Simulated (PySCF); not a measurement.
Intended: F$_{4}$Se, charge +1, doublet, at a GFN2-xTB geometry (a state made from the parent by changing its charge; the spin is typed, not shown lowest), M06L/STO-3G (PySCF).

PySCF was given this input:
```python
from pyscf import gto, scf, dft

mol = gto.M(
    atom='''
Se    0.001759    0.000731    0.275805
F     0.733330    1.013486   -0.796471
F     1.483986   -1.077010    0.261507
F    -0.743397   -1.017666   -0.781672
F    -1.480565    1.078430    0.274707
''',
    basis='sto-3g',
    charge=1,
    spin=1,
    verbose=4,
)

mf = dft.UKS(mol)
mf.functional = 'm06l'
mf.kernel()
```

What the program printed (banner, timings and long lists left out):

```
PySCF version 2.14.0

[INPUT] verbose = 4
[INPUT] num. atoms = 5
[INPUT] num. electrons = 69
[INPUT] charge = 1
[INPUT] spin (= nelec alpha-beta = 2S) = 1
[INPUT] symmetry False subgroup None
[INPUT] Mole.unit = angstrom
[INPUT] Symbol           X                Y                Z      unit          X                Y                Z       unit  Magmom
[INPUT]  1 Se     0.001759000000   0.000731000000   0.275805000000 AA    0.003324028253   0.001381389797   0.521195913786 Bohr   0.0
[INPUT]  2 F      0.733330000000   1.013486000000  -0.796471000000 AA    1.385792858927   1.915210971081  -1.505112056158 Bohr   0.0
[INPUT]  3 F      1.483986000000  -1.077010000000   0.261507000000 AA    2.804327112689  -2.035253933418   0.494176609657 Bohr   0.0
[INPUT]  4 F     -0.743397000000  -1.017666000000  -0.781672000000 AA   -1.404816731823  -1.923110026282  -1.477145999241 Bohr   0.0
[INPUT]  5 F     -1.480565000000   1.078430000000   0.274707000000 AA   -2.797862359617   2.037937344515   0.519120994501 Bohr   0.0

nuclear repulsion = 471.868278308334
number of shells = 20
number of NR pGTOs = 114
number of NR cGTOs = 38
basis = sto-3g
ecp = {}

******** <class 'pyscf.dft.uks.UKS'> ********
method = UKS
initial guess = minao
damping factor = 0
level_shift factor = 0
DIIS = <class 'pyscf.scf.diis.CDIIS'>
diis_start_cycle = 1
diis_space = 8
diis_damp = 0
SCF conv_tol = 1e-09
SCF conv_tol_grad = None
SCF max_cycles = 50
direct_scf = True
direct_scf_tol = 1e-13
number electrons alpha = 35  beta = 34
XC library pyscf.dft.libxc version 7.1.2
    S. Lehtola, C. Steigemann, M. J. T. Oliveira, and M. A. L. Marques,  SoftwareX 7, 1–5 (2018)
XC functionals = LDA,VWN
    P. A. M. Dirac,  Math. Proc. Cambridge Philos. Soc. 26, 376 (1930)
    F. Bloch,  Z. Phys. 57, 545 (1929)
    S. H. Vosko, L. Wilk, and M. Nusair,  Can. J. Phys. 58, 1200 (1980)
radial grids:
    Treutler-Ahlrichs [JCP 102, 346 (1995); DOI:10.1063/1.469408] (M4) radial grids

becke partition: Becke, JCP 88, 2547 (1988); DOI:10.1063/1.454033
pruning grids: <function nwchem_prune>
grids dens level: 3
symmetrized grids: False
atomic radii adjust function: <function treutler_atomic_radii_adjust>
small_rho_cutoff = 0
<class 'pyscf.dft.uks.UKS'> does not have attributes  functional
Set gradient conv threshold to 3.16228e-05
tot grids = 77472
init E= -2759.76313166096

cycle= 1 E= -2761.67853011375  delta_E= -1.92  |g|= 0.306  |ddm|=  2.3
cycle= 2 E= -2761.60875709812  delta_E= 0.0698  |g|= 0.403  |ddm|= 1.42
cycle= 3 E= -2761.74748136103  delta_E= -0.139  |g|= 0.138  |ddm|= 0.941
cycle= 4 E= -2761.75960458088  delta_E= -0.0121  |g|= 0.0741  |ddm|= 0.386
cycle= 5 E= -2761.76437300114  delta_E= -0.00477  |g|= 0.00296  |ddm|= 0.129
cycle= 6 E= -2761.76437414174  delta_E= -1.14e-06  |g|= 0.00303  |ddm|= 0.00915
cycle= 7 E= -2761.76438004824  delta_E= -5.91e-06  |g|= 0.00146  |ddm|= 0.00834
cycle= 8 E= -2761.76438184418  delta_E= -1.8e-06  |g|= 5.76e-05  |ddm|= 0.00278
cycle= 9 E= -2761.76438184787  delta_E= -3.7e-09  |g|= 1.47e-05  |ddm|= 0.000184
cycle= 10 E= -2761.76438184789  delta_E= -1.73e-11  |g|= 1.48e-05  |ddm|= 4.78e-05
Extra cycle  E= -2761.76438184632  delta_E= 1.58e-09  |g|= 4.75e-05  |ddm|= 0.000104
converged SCF energy = -2761.76438184632  <S^2> = 0.75371975  2S+1 = 2.0037163
```

Q: Diagnose this run.

A: The functional was set on a name that is no attribute, so the default LDA ran. The run ends without an error, but with the wrong result: -2761.76438 Eh against -2768.04026 Eh for the correct input (6.28 Eh). Signs: functional in use LDA,VWN in place of m06l; <S^2> 0.75 in place of 0.76. Mend: mf.xc.
```diff
 mf = dft.UKS(mol)
-mf.functional = 'm06l'
+mf.xc = 'm06l'
 mf.kernel()
```
